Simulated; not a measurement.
A set of 12 reactions (silylene extrusion), with CCSD(T)/CBS values in kJ/mol:

| reaction | ΔE |
| --- | --- |
| `CC1([SiH3])C[SiH2]1` → `CC1C[SiH2]1` + `[SiH2]` | 246.9 |
| `CNC([SiH3])S` → `CNCS` + `[SiH2]` | 231.6 |
| `[NH2][Ga]([SH])[SiH2]F` → `[NH2][Ga]([F])[SH]` + `[SiH2]` | 292.5 |
| `N[Si@H](F)C[Si@@H](N)F` → `N[SiH](F)CF` + `N[SiH]` | 455.8 |
| `F[SiH2]P[SiH3]` → `[SiH3]P` + `F[SiH]` | 229.9 |
| `C[CH]([SiH3])[AlH][AlH2]` → `C[CH2][AlH][AlH2]` + `[SiH2]` | 244.3 |
| `[SiH3][C](=S)[GeH3]` → `S=[CH][GeH3]` + `[SiH2]` | 235.6 |
| `N[Si@@H](F)S[Si@@H](N)F` → `N[Si]F` + `N[SiH](F)S` | 206.7 |
| `CC[SiH](Cl)Cl` → `CCCl` + `[SiH]Cl` | 356.6 |
| `F[Si](F)(Cl)Cl` → `Cl[Si]Cl` + F₂ | 988.1 |
| `BOC([SiH3])[SiH3]` → `BOC[SiH3]` + `[SiH2]` | 226.9 |
| `C[Si](C)(F)F` → F₂ + `C[Si]C` | 1089.9 |

Isolated molecules relaxed with PBE0-D4/def2-TZVP; ΔE leaves out vibrations. CBS: MP2 limit from def2 TZ/QZ plus the TZ coupled-cluster correction, frozen cores. Small cases extrapolate CCSD(T) itself. Functionals use def2-TZVPP. B3LYP here is the variant with VWN-RPA as its local correlation; programs differ in this. For Ga, Ge outer-core shells are correlated without core-valence functions, which leaves a few kJ/mol of doubt a bond. Scalar relativity is left out up to krypton. One conformer a species, not always the lowest.

Problem. Give the mean, mean absolute and largest difference (level minus CCSD(T)/CBS, kJ/mol) for: B3LYP-D4, B2PLYP, r2SCAN, B3LYP, HF/def2-TZVPP, MP2/def2-TZVPP, SCS-MP2/def2-TZVPP, CCSD/def2-TZVPP, CCSD(T)/def2-TZVPP, HF/def2-QZVPP, MP2/def2-QZVPP, SCS-MP2/def2-QZVPP, MP2/CBS(def2), CCSD/CBS(def2). (An estimate is asked.)

Solution. Computed: 
```csv
level,mean,mean absolute,largest
B3LYP-D4,-13.3,13.3,-46.0
B2PLYP,-12.3,12.3,-24.1
r2SCAN,9.4,12.8,17.3
B3LYP,-30.4,30.4,-56.1
HF/def2-TZVPP,-14.7,28.8,44.7
MP2/def2-TZVPP,16.2,16.2,31.1
SCS-MP2/def2-TZVPP,-0.5,2.1,-9.1
CCSD/def2-TZVPP,-12.5,12.5,-17.3
CCSD(T)/def2-TZVPP,-10.5,10.5,-24.1
HF/def2-QZVPP,-13.1,29.5,51.0
MP2/def2-QZVPP,22.4,22.4,44.3
SCS-MP2/def2-QZVPP,6.0,6.3,19.2
MP2/CBS(def2),26.1,26.1,50.3
CCSD/CBS(def2),-1.9,6.2,14.1
```

The largest T1 diagnostic in the set is 0.015, for `N[SiH]` (customary mark 0.02).

CCSD(T)/CBS is a level of theory with its own doubt, and the functionals carry their triple-zeta basis error, so these figures describe this set and don't rank the functionals.

Wall-clock times of runs on species here (2 to 15 atoms): PBE0-D4/def2-TZVPP single point (30 runs), 0.25 to 37 s each on 2 to 4 threads, plus one NVIDIA H100 GPU for 2 of the runs; CCSD(T)/def2-QZVPP single point (10 runs), 2.1 s to 3.8 min each on 2 threads, plus one NVIDIA H100 GPU for 3 of the runs; MP2/def2-QZVPP single point (20 runs), 9 to 42 s each on 2 to 4 threads, plus one NVIDIA H100 GPU for 3 of the runs; PBE0-D4/def2-TZVP vibrational analysis (23 runs), 0.9 s to 4.2 min each on 2 to 4 threads, plus one NVIDIA H100 GPU for 2 of the runs. They ran on various AMD EPYC, Arm Neoverse and Intel Xeon processors (where recorded). Some hosts and some GPUs were shared, and the program was a development build.
